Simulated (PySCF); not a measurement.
**HgAt: from constants to spectrum**

HSE06 constants of HgAt, ²Σ⁺ (doublet), unpaired electrons σ ↑ (PySCF, scalar-relativistic core potentials, basis sets Hg def2-SVP with ECP60, At def2-SVP with ECP60; masses 201.9706 and 209.9871 u):

- ωe: 89.6 cm⁻¹
- ωexe: 0.473 cm⁻¹
- Be: 0.018812 cm⁻¹
- αe: 9.42e-05 cm⁻¹
- De to Hg + At: 0.481 eV

What force constant and bond length do these constants imply?

Reduced mass μred = 102.95 u; k = 5.8918×10⁻⁷·μred·ωe² (u, cm⁻¹, mdyn/Å) = 0.487 mdyn/Å; Re = √(16.8576/(μred·Be)) (u, cm⁻¹, Å) = 2.950 Å.

Estimate the centrifugal constant D from the Kratzer relation and find the Dunham coefficient a1.

D = 4Be³/ωe² = 3.32e-09 cm⁻¹; a1 = −1 − αeωe/(6Be²) = -4.98.

These are scalar-relativistic numbers at best; spin–orbit coupling would shift them, the dissociation energy most. The state was picked by a PBE0 search and need not be the measured ground state.
